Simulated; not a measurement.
Po IV, configuration [Hg] 6p1. Calculated with a radial shooting solver on a logarithmic mesh with Libxc functionals: Dirac Kohn-Sham, BLYP, spin-unpolarised, spherical densities, finite nucleus; open shells are shared between the two j in proportion to 2j + 1; Fermi nuclear charge, rms radius 5.5628 fm.

Radial electron density D(r) = 4 pi r^2 rho(r):

```
   r/bohr * D(r) (the largest magnitude, 159, reaches the edge; | marks zero)
 0.002308 |              *
 0.003128 |                    *
 0.004205 |                           *
 0.005699 |                                  *
 0.007662 |                                        *
  0.01038 |                                          *
  0.01407 |                                        *
  0.01892 |                                     *
  0.02564 |                                       *
  0.03448 |                                               *
  0.04672 |                                                      *
  0.06332 |                                                 *
  0.08514 |                                           *
   0.1154 |                                                 *
   0.1551 |                                                *
   0.2102 |                                *
   0.2849 |                                *
   0.3831 |                                 *
   0.5192 |                  *
    0.698 |          *
    0.946 |       *
    1.272 |    *
    1.724 | *
    2.336 |*
    3.141 *
    4.257 *
    5.723 *
```

D(r) has 4 maxima, at r = 0.0104, 0.0479, 0.133, 0.340 bohr, and minima at 0.0205, 0.0851, 0.241 bohr, inside which lie 2.03, 11.03, 30.09 electrons.

Cost: the calculation behind this needed 0.15 s on one thread (processor not recorded).
